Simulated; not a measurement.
Reactions of `CO[Si](F)(F)S`.

Calculated with an electronic-structure code (gas phase, PBE0-D4/def2-TZVP geometries, no zero-point term in ΔE). CBS: MP2 limit from def2 TZ/QZ plus the TZ coupled-cluster correction, frozen cores. This one scheme is used for every species, atoms too. Open shells (•) are unrestricted, without spin–orbit coupling. Spin–orbit coupling would lower the free atoms: a little for F. For Br outer-core shells are correlated without core-valence functions, so the limit isn't a true one: a few kJ/mol of doubt a bond, and 10 to 20 or more in all where bonds break to atoms. Scalar relativity is left out up to krypton. Each species was taken in one conformer, which may not be the lowest.

(1) Order these by ΔE at CCSD(T)/CBS, lowest first. (Estimate.)
A. `CO[Si](F)(F)S` + CH₃SH → `CO[Si](F)(F)SC` + H₂S
B. `CO[Si](F)(F)S` + NH₃ → `CO[Si](N)(F)F` + H₂S
C. `CO[Si](F)(F)S` + HCl → `CO[Si](F)(S)Cl` + H–F
D. `CO[Si](F)(F)S` + H₂O → `CO[Si](O)(F)F` + H₂S
E. `CO[Si](F)(F)S` + `OC[SiH2]Br` → `CO[SiH](F)S` + `OC(F)[SiH2]Br`
F. `CO[Si](F)(F)S` + H–F → `F[Si](F)(F)S` + CH₃OH
G. `CO[Si](F)(F)S` → F• + `CO[Si](F)S`•
H. `CO[Si](F)(F)S` + `O[SiH](F)[SiH3]` → `F[Si](F)(F)S` + `CO[SiH](O)[SiH3]`

Largest T1 diagnostic: 0.014, for `CO[Si](F)S`•.

Results:

(1) D (-13.4 kcal/mol), F (-7.2 kcal/mol), B (-3.8 kcal/mol), A (-0.8 kcal/mol), H (+1.7 kcal/mol), C (+11.1 kcal/mol), E (+52.1 kcal/mol), G (+164.1 kcal/mol).

Wall-clock times of runs on species here (2 to 13 atoms): PBE0-D4/def2-TZVP relaxation (19 runs), 0.6 s to 7.6 min each on 2 to 4 threads, plus one NVIDIA H100 GPU for 3 of the runs; PBE0-D4/def2-TZVP vibrational analysis (15 runs), 0.8 s to 5 min each on 2 to 4 threads. They ran on various AMD EPYC, Arm Neoverse and Intel Xeon processors (where recorded). Some hosts and some GPUs were shared, and the program was a development build.
